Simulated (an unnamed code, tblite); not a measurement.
Removing an electron: ZnMe(nPr) (C4H10Zn). The state is a singlet with charge 0. Geometry: PBE-D4/def2-SVP. The unnamed code, gas phase; energy differences of separate SCF runs; the oxidised species was run as a doublet alone.

Cartesian coordinates in Å:
```
Zn -1.308 -0.392 0.887
C -2.588 -0.270 2.353
H -2.999 0.758 2.448
H -2.119 -0.532 3.325
H -3.446 -0.958 2.200
C -0.023 -0.518 -0.586
C 1.118 0.513 -0.549
C 2.100 0.382 -1.717
H -0.582 -0.426 -1.546
H 0.401 -1.548 -0.593
H 1.681 0.424 0.407
H 0.699 1.545 -0.544
H 1.581 0.510 -2.691
H 2.913 1.136 -1.667
H 2.573 -0.623 -1.729
```

The xTB rows come from tblite. Correlated methods freeze 13 core orbitals.

(1) Estimate orbital energies and vertical ionisation energies at: GFN1-xTB; GFN2-xTB; PBE-D4/def2-TZVP; PBE0-D4/def2-TZVP; PBE-QIDH/def2-TZVP.

## Answers

(1) 
```csv
level,−HOMO (eV),vertical IE (eV),−LUMO (eV),HOMO–LUMO gap (eV)
GFN1-xTB,10.01,12.89,5.07,4.94
GFN2-xTB,9.37,12.38,4.26,5.11
PBE-D4/def2-TZVP,5.71,8.53,0.69,5.02
PBE0-D4/def2-TZVP,6.81,8.69,-0.04,6.86
PBE-QIDH/def2-TZVP,–,8.92,–,–
```

  Raw xTB energy differences between charge states are shifted by several eV; the methods need an empirical correction for them.

The unnamed code was a development build.
